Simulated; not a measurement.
Consider the formal exchange of groups at a Cu–I bond: `[Cu][I]` + `Fc1ccccc1` → `[Cu][c]1ccccc1` + `FI`.

Gas-phase electronic energies from the program, PBE0-D4/def2-TZVP geometries. CCSD(T)/CBS is the MP2 limit (def2-TZVPP, def2-QZVPP) plus CCSD(T) − MP2 in def2-TZVPP, frozen cores. DFT in def2-TZVPP. HSE06 is defined as in plane-wave codes. def2 core potentials past Kr. For I outer-core shells are correlated without core-valence functions, which leaves a few kJ/mol of doubt a bond. Scalar relativity is left out up to krypton.

`[Cu][I]`:

```xyz
2

Cu   -0.334   -0.243   -1.114
I     0.334    0.243    1.114
```

`Fc1ccccc1`:

Z-matrix (Å, degrees):
```
C
C 1 1.381
C 1 1.381 2 122.3
F 1 1.340 2 118.9 3 -180.0
C 2 1.387 1 118.5 3 -0.0
H 2 1.083 1 119.7 3 180.0
C 3 1.387 1 118.5 2 0.0
H 3 1.083 1 119.7 2 180.0
C 5 1.387 2 120.5 1 0.0
H 5 1.084 2 119.4 1 180.0
H 7 1.084 3 119.4 1 180.0
H 9 1.083 5 120.1 2 -180.0
```

`[Cu][c]1ccccc1`:

```xyz
12

Cu   -2.622   -1.111    1.528
C    -1.093   -0.463    0.637
C    -0.069   -1.327    0.244
C     1.058   -0.851   -0.413
C     1.185    0.502   -0.690
C     0.178    1.374   -0.307
C    -0.950    0.896    0.349
H    -0.139   -2.391    0.447
H     1.841   -1.541   -0.708
H     2.065    0.875   -1.203
H     0.267    2.434   -0.520
H    -1.721    1.603    0.636
```

`FI`:

Z-matrix (Å, degrees):
```
F
I 1 1.904
```

```json
{"level": "B97M-V", "ΔE (kJ/mol)": "257.3", "difference from CCSD(T)/CBS": "-27.9"}
{"level": "BHLYP-D4", "ΔE (kJ/mol)": "315.7", "difference from CCSD(T)/CBS": "30.5"}
{"level": "PBE-QIDH", "ΔE (kJ/mol)": "309.3", "difference from CCSD(T)/CBS": "24.1"}
{"level": "PBE", "ΔE (kJ/mol)": "253.1", "difference from CCSD(T)/CBS": "-32.1"}
{"level": "r2SCAN0", "ΔE (kJ/mol)": "312.5", "difference from CCSD(T)/CBS": "27.3"}
{"level": "HSE06", "ΔE (kJ/mol)": "296.7", "difference from CCSD(T)/CBS": "11.5"}
{"level": "HF/def2-SVP", "ΔE (kJ/mol)": "409.3", "difference from CCSD(T)/CBS": "124.1"}
{"level": "CCSD(T)/def2-SVP", "ΔE (kJ/mol)": "322.9", "difference from CCSD(T)/CBS": "37.7"}
{"level": "HF/def2-TZVPP", "ΔE (kJ/mol)": "380.4", "difference from CCSD(T)/CBS": "95.2"}
{"level": "SCS-MP2/def2-QZVPP", "ΔE (kJ/mol)": "278.8", "difference from CCSD(T)/CBS": "-6.4"}
{"level": "CCSD(T)/CBS", "ΔE (kJ/mol)": "285.2", "difference from CCSD(T)/CBS": "0"}
```

Largest T1 diagnostic among the species: 0.026, so the coupled-cluster value is less sure than usual.

At CCSD(T), def2-SVP lies +37.7 kJ/mol from the extrapolated value and def2-TZVPP −0.5 kJ/mol. From r2SCAN to r2SCAN0 (25 % exact exchange), in def2-TZVPP and without D4, ΔE moves by +35.8 kJ/mol.

CCSD(T)/CBS has its own doubt, a few kJ/mol and more with outer-core shells, so smaller differences from it don't rank the levels.

Wall-clock times of runs on species here (2 to 12 atoms): PBE0-D4/def2-TZVPP single point (4 runs), 0.76 to 11 s each on 2 to 4 threads, plus one NVIDIA H100 GPU for one of the runs; CCSD(T)/def2-SVP single point (2 runs), 0.96 to 9.5 s each on 2 to 4 threads; B97M-V/def2-TZVPP single point (4 runs), 1.9 to 16 s each on 2 to 4 threads, plus one NVIDIA H100 GPU for one of the runs; PBE0-D4/def2-TZVP relaxation (4 runs), 4.7 to 50 s each on 2 to 4 threads, plus one NVIDIA H100 GPU for one of the runs; MP2/def2-QZVPP single point, 42 s on 4 threads; CCSD(T)/def2-TZVPP single point (2 runs), 3.1 s to 5.1 min each on 2 to 4 threads. They ran on AMD EPYC 7R13 or Intel Xeon. The hosts and some GPUs were shared, so the times are rough. The program was a development build.
